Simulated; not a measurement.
Bk, 97 electrons, occupied as [Rn] 5f9 7s2 (the NIST ground configuration). All-electron calculation, non-relativistic Kohn-Sham, TASK exchange with Perdew-Wang LDA correlation, spin-unpolarised, spherical densities, point nucleus; meta-GGA in the generalised Kohn-Sham scheme; relativity is left out, which matters for an element this heavy. Program: a radial shooting solver on a logarithmic mesh with Libxc functionals.

Normalised radial functions P(r) = r R(r), r in bohr:

r              5d
0.001382   0.0000
0.002269   0.0002
0.003727   0.0007
0.006071   0.0027
0.00997    0.0104
0.01637    0.0375
0.02667    0.1166
0.0438     0.2976
0.07192    0.5143
0.1172     0.3507
0.1924    -0.4687
0.3159    -0.5726
0.5147     0.8178
0.8452     1.2230
1.388      0.3976
2.261      0.0370
3.713      0.0005
6.097      0.0000
9.932      0.0000
16.31      0.0000

5d: eigenvalue -130.12 eV, 2 radial nodes at r = 0.149, 0.396 bohr, <r> = 0.794 bohr, 90 % of the charge inside 1.15 bohr.

The run behind this took 0.15 s of wall time on one thread (processor not recorded).
